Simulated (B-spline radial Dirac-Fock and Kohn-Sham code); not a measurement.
Compton profile of Md⁷⁺

System: the Md⁷⁺ ion in the configuration [Rn] 5f8.

Input of the calculation (task.json; shells as n, l, electrons):

```json
{"items": [{
  "Z": 101,
  "q": 7,
  "cfg": [[1, 0, 2], [2, 0, 2], [2, 1, 6], [3, 0, 2], [3, 1, 6], [3, 2, 10], [4, 0, 2], [4, 1, 6], [4, 2, 10], [4, 3, 14], [5, 0, 2], [5, 1, 6], [5, 2, 10], [5, 3, 8], [6, 0, 2], [6, 1, 6]],
  "A": 258,
  "rrms": 5.8921,
  "do": ["scatter"],
  "s": [0.0, 0.05, 0.06, 0.07, 0.09, 0.11, 0.13, 0.16, 0.2, 0.24, 0.29, 0.36, 0.44, 0.53, 0.65, 0.79, 0.97, 1.18, 1.44, 1.76, 2.14, 2.62, 3.19],
  "pz": [0, 0.1, 0.2, 0.3, 0.4, 0.5, 0.6, 0.8, 1.0, 1.2, 1.4, 1.6, 1.8, 2.0, 2.5, 3.0, 4.0, 5.0, 7.0, 10.0, 15.0, 20.0, 30.0, 40.0, 60.0, 100.0],
  "hv_scatter": [1000, 2000, 5000, 8047.8, 10000, 20000, 30000, 200000]
}]}
```

Run with: `python xray_run.py task.json out`

Level of theory: the impulse approximation on Dirac-Fock densities; a B-spline atomic structure program. pz is in atomic units of momentum; subshell profiles are per electron, for a selection of subshells; open shells are spread over both j values by their weights.

| pz | J total | J 3d3/2 | J 5d3/2 | J 6s1/2 | J 6p3/2 |
| --- | --- | --- | --- | --- | --- |
| 0.8 | 7.688 | 0.0216 | 0.116 | 0.231 | 0.276 |
| 1 | 7.323 | 0.0216 | 0.116 | 0.169 | 0.237 |
| 1.2 | 6.920 | 0.0216 | 0.115 | 0.118 | 0.191 |
| 1.4 | 6.517 | 0.0216 | 0.115 | 0.0818 | 0.144 |
| 1.6 | 6.145 | 0.0216 | 0.114 | 0.0592 | 0.101 |
| 1.8 | 5.820 | 0.0216 | 0.112 | 0.0476 | 0.0684 |
| 2 | 5.541 | 0.0216 | 0.110 | 0.0430 | 0.0458 |
| 2.5 | 4.971 | 0.0216 | 0.0999 | 0.0417 | 0.0235 |
| 3 | 4.442 | 0.0216 | 0.0856 | 0.0361 | 0.0218 |
| 4 | 3.388 | 0.0216 | 0.0513 | 0.0150 | 0.0155 |
| 5 | 2.607 | 0.0215 | 0.0244 | 0.00615 | 0.00614 |
| 7 | 1.853 | 0.0214 | 0.00632 | 0.00485 | 0.00239 |
| 10 | 1.226 | 0.0207 | 0.00512 | 0.00111 | 0.00121 |
| 15 | 0.6240 | 0.0173 | 0.00117 | 0.000608 | 0.000264 |
| 20 | 0.3612 | 0.0122 | 0.000424 | 0.000174 | 0.000187 |
| 30 | 0.1488 | 0.00437 | 0.000302 | 6.50e-05 | 2.41e-05 |
| 40 | 0.07315 | 0.00134 | 0.000111 | 3.20e-05 | 1.83e-05 |
| 60 | 0.02453 | 0.000141 | 1.21e-05 | 2.94e-06 | 8.02e-06 |
| 100 | 0.006143 | 4.32e-06 | < 1e-6 | 1.72e-06 | < 1e-6 |

**Question.** What is the peak value J(0), and which subshell contributes most to it?

**Answer.** J(0) = 8.326. The 6p3/2 subshell gives the largest part, 15 %.

Mean momentum ⟨p⟩ by subshell (a.u.): 1s1/2 135, 2s1/2 47.9, 2p1/2 61.5, 2p3/2 46.2, 3s1/2 23.2, 3p1/2 27.6, 3p3/2 23.0, 3d3/2 27.6, 3d5/2 26.4, 4s1/2 12.5, 4p1/2 14.1, 4p3/2 12.2, 4d3/2 13.8, 4d5/2 13.3, 4f5/2 14.8, 4f7/2 14.5, 5s1/2 6.53, 5p1/2 7.05, 5p3/2 6.18, 5d3/2 6.40, 5d5/2 6.16, 5f5/2 5.60, 5f7/2 5.48, 6s1/2 3.05, 6p1/2 3.18, 6p3/2 2.74.
